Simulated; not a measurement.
Problem. Coulomb parameter of the 6d shell of neutral bohrium in the model configuration [Rn] 5f14 6d6 7s1, as a second difference U = [E(n + 0.5) + E(n - 0.5) - 2 E(n)] / (0.5)^2 with all orbitals relaxed. "Bare": the charge of the atom changes with n. "Screened": the 7s shell takes up the change at fixed total charge, which measures U(6d,6d) + U(7s,7s) - 2 U(6d,7s). Method: Dirac Kohn-Sham, PBEsol, spin-unpolarised, spherical densities, finite nucleus; open shells are shared between the two j in proportion to 2j + 1; Fermi nuclear charge, rms radius 5.97 fm (estimated from 0.836 A^(1/3) + 0.57 fm); computed with a radial shooting solver on a logarithmic mesh with Libxc functionals. Estimate both.

Solution. U(bare) = 7.230 eV, U(screened by 7s) = 0.250 eV. The step up makes a negative ion, whose loosely bound charge lowers the bare value.

Time and hardware: 5 timed runs behind this took 0.23 to 0.43 s of wall time each (median 0.23 s), on one thread (processor not recorded).
